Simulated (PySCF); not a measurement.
Predicted microwave data (PBE0-D3(BJ)/def2-SVP geometry optimisation, gas phase in PySCF) for one isomer of C7H10O2:

| Item | Value |
| --- | --- |
| Rotational constants | A = 4675, B = 746.9, C = 701.0 MHz |
| Dipole components | \|μa\| = 0.24 D, \|μb\| = 0.98 D, \|μc\| = 1.00 D |
| Inertial defect | -63.83 u·Å² |
| κ | -0.98 |

**Question.** Which structure is it? (One computed conformer of each.)
A. `[O:1]=[CH:2][C@:3]12[CH2:4][CH2:5][C@H:6]([CH2:7][CH2:8]1)[O:9]2` with O1–C2–C3–C4 100°
B. `[CH2:1]=[CH:2][O:3][C:4](=[O:5])[CH2:6][C:7](=[CH2:8])[CH3:9]` with C1–C2–O3–C4 180°, C2–O3–C4–O5 0°, O3–C4–C6–C7 -174°, C4–C6–C7–C8 114°
C. `[CH2:1]=[CH:2][C:3](=[CH2:4])[C@H:5]([CH:6]=[O:7])[O:8][CH3:9]` with C1–C2–C3–C4 -171°, C2–C3–C5–C6 -83°, C3–C5–C6–O7 85°, C3–C5–O8–C9 -80°
D. `[CH3:1]/[CH:2]=[C:3]([CH3:4])/[CH:5]=[CH:6]\[C:7](=[O:8])[OH:9]` with C2–C3–C5–C6 -173°, C5–C6–C7–O8 -159°, C6–C7–O9–H 179°
E. `[CH2:1]=[C:2]1[CH2:3][C@@H:4]([C:5](=[O:6])[OH:7])[C@@H:8]1[CH3:9]` with C3–C4–C5–O6 9°, C4–C5–O7–H -177°, C1–C2–C3–C4 -155°, C2–C3–C4–C5 -134°, C3–C4–C8–C9 139°, C1–C2–C8–C4 155°
F. `[CH3:1][CH2:2][CH2:3][C:4]#[C:5][C:6](=[O:7])[O:8][CH3:9]` with C1–C2–C3–C4 62°, C5–C6–O8–C9 179°

**Answer.** B. It is C=COC(=O)CC(=C)C, a near-prolate asymmetric top, point group C1. The candidates at the same level (rigid rotor, commonest isotopes):

| SMILES | A (MHz) | B (MHz) | C (MHz) | μa (D) | μb (D) | μc (D) | Δ (u·Å²) | point group | rotor |
| --- | --- | --- | --- | --- | --- | --- | --- | --- | --- |
| O=C[C@]12CC[C@H](CC1)O2 | 3157 | 1463 | 1294 | 2.83 | 0.62 | 0.71 | -114.87 | C1 | asymmetric top |
| C=CC(=C)[C@H](C=O)OC | 1945 | 1398 | 1034 | 1.60 | 2.04 | 0.68 | -132.48 | C1 | asymmetric top |
| C=COC(=O)CC(=C)C | 4675 | 746.9 | 701.0 | 0.24 | 0.98 | 1.00 | -63.83 | C1 | near-prolate asymmetric top |
| C=C1C[C@@H](C(=O)O)[C@@H]1C | 2935 | 1159 | 899.5 | 0.11 | 1.54 | 0.57 | -46.45 | C1 | asymmetric top |
| C/C=C(C)/C=C\C(=O)O | 4375 | 775.6 | 681.0 | 3.15 | 0.94 | 0.44 | -24.98 | C1 | near-prolate asymmetric top |
| CCCC#CC(=O)OC | 4622 | 604.7 | 549.9 | 0.90 | 1.80 | 0.25 | -25.97 | C1 | near-prolate asymmetric top |

`O=C[C@]12CC[C@H](CC1)O2` has B 96 % too high; `C=C1C[C@@H](C(=O)O)[C@@H]1C` has B 55 % too high; `C/C=C(C)/C=C\C(=O)O` has A 6 % too low; `CCCC#CC(=O)OC` has C 22 % too low; `C=CC(=C)[C@H](C=O)OC` has B 87 % too high. No structure here is proved a minimum.

Time and hardware: 6 timed runs behind this (PBE0-D3(BJ)/def2-SVP geometry optimisation; inputs of 19 atoms) took 75 s to 13 min of wall time each (median 3.2 min), on one thread (processor not recorded).
